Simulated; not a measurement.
The numbers below are computed, except where a source is named.
The mendelevium ion Md+, 100 electrons, occupied as [Hg] 5f13 6p5.5 7s1 6d0.5 (fractional occupations, a model configuration).

Code: a radial shooting solver on a logarithmic mesh with Libxc functionals. Model: Dirac Kohn-Sham, LDA (Slater exchange, Perdew-Wang correlation), spin-unpolarised, spherical densities, finite nucleus; open shells are shared between the two j in proportion to 2j + 1; Fermi nuclear charge, rms radius 5.89 fm (estimated from 0.836 A^(1/3) + 0.57 fm).

Energy parts (Ry):
| part | energy |
|---|---|
| total | -71586.1773 |
| kinetic | 92761.4414 |
| electron-nucleus | -189543.9123 |
| Hartree | 26304.9208 |
| exchange-correlation | -1108.6272 |

Orbitals (lengths in bohr, moments of r in powers of bohr; <r^-3> diverges for s and p1/2; r(max) is where P^2 peaks):
orbital     occ.  eigenvalue (Ry)   <r^-3>    r(max)
1s1/2          2        -10706.48        -  0.006785
2s1/2          2        -2074.896        -   0.04186
2p1/2          2        -2011.348        -   0.02892
2p3/2          4        -1559.193    49850   0.03910
3s1/2          2        -539.1223        -    0.1189
3p1/2          2        -509.1601        -    0.1092
3p3/2          4        -402.4731    12890    0.1292
3d3/2          4        -355.0728     2317   0.09853
3d5/2          6        -334.7180     1678    0.1037
4s1/2          2        -144.7181        -    0.2635
4p1/2          2        -130.6581        -    0.2583
4p3/2          4        -101.5494     3579    0.2961
4d3/2          4        -79.28755    616.7    0.2825
4d5/2          6        -74.14847    432.8    0.2928
4f5/2          6        -44.77950    112.9    0.2435
4f7/2          8        -43.34298    104.2    0.2480
5s1/2          2        -33.80367        -    0.5342
5p1/2          2        -27.92709        -    0.5440
5p3/2          4        -20.27572    933.6    0.6191
5d3/2          4        -11.66588    138.3    0.6537
5d5/2          6        -10.53963    94.89    0.6772
5f5/2    5.57143         -1.12094    13.26    0.7974
5f7/2    7.42857         -0.96154    11.73    0.8151
6s1/2          2         -5.16291        -     1.120
6p1/2    1.83333         -3.40434        -     1.210
6p3/2    3.66667         -2.23991    129.4     1.435
6d3/2        0.2         -0.55834    6.816     2.068
6d5/2        0.3         -0.50631    4.199     2.222
6f5/2          0         -0.07650  0.01366     10.08
6f7/2          0         -0.07633  0.01555     10.13
7s1/2          1         -0.77056        -     2.923
7p1/2          0         -0.48562        -     3.587
7p3/2          0         -0.38701    11.95     4.282

The highest occupied level is 6d5/2 at -6.889 eV. The electron density at the nucleus is 1.322e+07 e/bohr^3.

Cost: the calculation behind this took 0.28 s (wall time) on one thread (processor not recorded).
